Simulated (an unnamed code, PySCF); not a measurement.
O₃S, charge +1, doublet, at a GFN2-xTB geometry (a state made from the parent by changing its charge; the spin is typed, not shown lowest). Base run: CASSCF(5,7)/def2-SVP (PySCF).

PySCF was given this input:
```python
from pyscf import gto, scf, mcscf
import numpy

mol = gto.M(
    atom='''
O    -0.65994186   -1.25882961   -0.02663743
S     0.00000000   -0.00000000    0.00000000
O    -0.75975005    1.20137981   -0.01874086
O     1.41969191    0.05744980    0.04537828
''',
    basis='def2-svp',
    charge=1,
    spin=1,
    verbose=3,
)

mf = scf.ROHF(mol)
mf.kernel()
mc = mcscf.CASSCF(mf, 7, 5)
mc.fix_spin_(ss=0.75)
mc.kernel()
occ = numpy.linalg.eigvalsh(mc.fcisolver.make_rdm1(mc.ci, mc.ncas, mc.nelecas))[::-1]
ss = mc.fcisolver.spin_square(mc.ci, mc.ncas, mc.nelecas)[0]
print('natural occupations', occ.round(4), ' <S^2>', round(ss, 4))
```

Programs used: unnamed code, PySCF; a row that names a program was run with it.

This base run stops on a higher CASSCF(5,7) solution: the Newton solver reaches one 18.05 kcal/mol lower, and the unnamed code one 18.04 kcal/mol lower. Every ΔE below is measured from the higher solution.

Variants of this job, named by their change:

```csv
change,ΔE vs base (kcal/mol),natural occupations,<S^2> of the state,outcome
base,0.000,1.94 1.94 1.02 0.03 0.03 0.02 0.00,0.75,converged
"active space = 9 electrons, 9 orbitals",-43.09,1.95 1.95 1.93 1.93 1.05 0.09 0.03 0.03 0.02,0.75,converged
fix_spin_ = off,-0.002,1.95 1.94 1.02 0.03 0.03 0.02 0.00,0.75,converged
orbitals = fixed (CASCI),?,?,0.75,converged
code = unnamed,-18.04,-,-,converged
solver = newton,-18.05,1.96 1.95 1.00 0.05 0.03 0.00 0.00,0.75,converged
correction = SC-NEVPT2,-421.8,1.94 1.94 1.02 0.03 0.03 0.02 0.00,0.75,converged
"code = unnamed; correction = SC-NEVPT2, all electrons",?,-,-,converged
"active space = 5 electrons, 6 orbitals",?,?,0.75,converged
"active space = 5 electrons, 4 orbitals",15.10,1.99 1.95 1.01 0.05,0.75,converged
"active space = 7 electrons, 5 orbitals",-,-,-,not converged
```

### Question
Fill in the missing entries.

### Answer

- orbitals = fixed (CASCI), ΔE vs base (kcal/mol): 20.33
- orbitals = fixed (CASCI), natural occupations: 1.95 1.95 1.03 0.02 0.02 0.02 0.00
- code = unnamed; correction = SC-NEVPT2, all electrons, ΔE vs base (kcal/mol): -377.4
- active space = 5 electrons, 6 orbitals, ΔE vs base (kcal/mol): -13.31
- active space = 5 electrons, 6 orbitals, natural occupations: 1.96 1.95 1.00 0.05 0.03 0.00

The 6-orbital space lies below the 7-orbital base only because the base stopped on the higher solution; its occupations match those of the Newton row, and it lies above that row. The two NEVPT2 rows each build on their own program's CASSCF solution, and these differ, so they are not a like-for-like comparison of the programs.

Active orbitals are taken around the Fermi level unless the row says otherwise; CASSCF can end in different local minima, and two programs can end on different orbitals. State-averaged rows give the lowest state.

Open shells are given as the SCF converged; they aren't shown to be the lowest states, and a large step between rows can be another state.
